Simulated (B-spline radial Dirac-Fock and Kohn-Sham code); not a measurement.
Level of theory: multi-electron Dirac-Fock with separately optimised hole states, Breit and Lamb-shift corrections added in first order; an atomic code on a B-spline grid. No correlation.

Q: Identify the element and charge state from the binding energies below (tabulated ground configuration; the least bound level is included).

```
level  binding energy (eV)
   3s               8874.9
3p1/2               8512.7
3d3/2               6991.1
3d5/2               6796.6
   4s               4214.8
4p1/2               4041.1
4p3/2               3718.2
```

A: Np⁵⁷⁺: Z = 93 with 36 electrons, [Ar] 3d10 4s2 4p6.

Q: An atom or ion in its tabulated ground configuration has these computed binding energies (the last is its least bound level). Which is it?

```
level  binding energy (eV)
   1s             168332.3
   2s              36402.7
   3s              12220.7
3p1/2              11755.4
   4s               5563.6
4p1/2               5344.7
   4d               4317.6
```

A: Sg⁶²⁺: Z = 106 with 44 electrons, [Kr] 4d8. The hydrogen-like estimate √(E/Ry) = 111.2 for the K level lies 5.2 above Z (screening lowers it, relativity raises it); the outermost level, at 4317.6 eV, points to the charge.

Q: Identify the element and charge state from the binding energies below (tabulated ground configuration; the least bound level is included).

| level | binding energy (eV) |
| --- | --- |
| K | 151046.5 |
| L1 | 33760.0 |
| L2 | 32838.2 |
| L3 | 26709.3 |
| M1 | 12437.1 |
| M3 | 10493.9 |
| M4,5 | 9746.5 |

A: Md⁷⁴⁺: Z = 101 with 27 electrons, [Ar] 3d9. The hydrogen-like estimate √(E/Ry) = 105.4 for the K level lies 4.4 above Z (screening lowers it, relativity raises it); the outermost level, at 9746.5 eV, points to the charge.
